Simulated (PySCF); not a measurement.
## ORD: `C=C1[C@H](Cl)CO[C@@H]1F`, C₅H₆ClFO

Molfile (atoms numbered from 1):
```
C5H6ClFO
     RDKit          3D

 14 14  0  0  0  0  0  0  0  0999 V2000
    2.0080    0.1769   -0.1144 C   0  0  0  0  0  0  0  0  0  0  0  0
    0.7033   -0.0147   -0.1387 C   0  0  0  0  0  0  0  0  0  0  0  0
   -0.3850    1.0216   -0.2113 C   0  0  2  0  0  0  0  0  0  0  0  0
   -0.1600    2.3313    0.9729 Cl  0  0  0  0  0  0  0  0  0  0  0  0
   -1.6485    0.1961    0.0725 C   0  0  0  0  0  0  0  0  0  0  0  0
   -1.3264   -1.1207   -0.3535 O   0  0  0  0  0  0  0  0  0  0  0  0
   -0.0051   -1.3495   -0.0547 C   0  0  2  0  0  0  0  0  0  0  0  0
    0.1154   -1.8435    1.2402 F   0  0  0  0  0  0  0  0  0  0  0  0
    2.4271    1.1677   -0.1434 H   0  0  0  0  0  0  0  0  0  0  0  0
    2.6947   -0.6481   -0.0453 H   0  0  0  0  0  0  0  0  0  0  0  0
   -0.4197    1.4950   -1.1958 H   0  0  0  0  0  0  0  0  0  0  0  0
   -1.8734    0.2042    1.1460 H   0  0  0  0  0  0  0  0  0  0  0  0
   -2.5232    0.5188   -0.4903 H   0  0  0  0  0  0  0  0  0  0  0  0
    0.3922   -2.1354   -0.7064 H   0  0  0  0  0  0  0  0  0  0  0  0
  1  2  2  0
  2  3  1  0
  3  4  1  0
  3  5  1  0
  5  6  1  0
  6  7  1  0
  7  8  1  0
  7  2  1  0
  1  9  1  0
  1 10  1  0
  3 11  1  6
  5 12  1  0
  5 13  1  0
  7 14  1  6
M  END
```

Computed, not measured: TDDFT CAM-B3LYP/def2-SVPD circular dichroism and optical rotation, one conformer, gas phase in PySCF. Geometry: GFN2-xTB.

Stereocentres: C3 S, C7 R.

Problem. What is the specific rotation at 633, 589.3, 546, 436, 405, 365, 355 nm?

Solution. [α] in deg dm⁻¹ (g/mL)⁻¹:
| λ (nm) | origin-invariant length gauge | modified velocity gauge | length gauge (centre of mass) | isotropic polarisability (au) |
| --- | --- | --- | --- | --- |
| 633 | -109.2 | -112.4 | -111.5 | 76.0 |
| 589.3 | -129.3 | -133.1 | -132.1 | 76.2 |
| 546 | -155.6 | -160.1 | -159.0 | 76.6 |
| 436 | -280.1 | -287.3 | -285.9 | 78.0 |
| 405 | -346.0 | -354.5 | -353.0 | 78.6 |
| 365 | -476.7 | -487.5 | -486.1 | 79.8 |
| 355 | -522.3 | -533.7 | -532.4 | 80.1 |

Problem. And for the mirror image at 589.3 nm?

Solution. +129.3 deg dm⁻¹ (g/mL)⁻¹ (origin-invariant length gauge): the same size and the opposite sign.

Problem. What is the molar rotation [Φ] = [α]·M/100 of the geometry above at 589.3 nm?

Solution. With M = 136.55 g/mol, -176.6 deg cm² dmol⁻¹ (origin-invariant length gauge).

The first excitation lies at 6.39 eV (194 nm) with R = -59.5 × 10⁻⁴⁰ esu² cm² (velocity form).

Time and hardware: the PySCF run behind this (14 atoms in its input) took 2.3 min (wall time) on one thread of Arm Neoverse N1, with a peak memory of 1 GiB. The host was shared, so the time is rough.
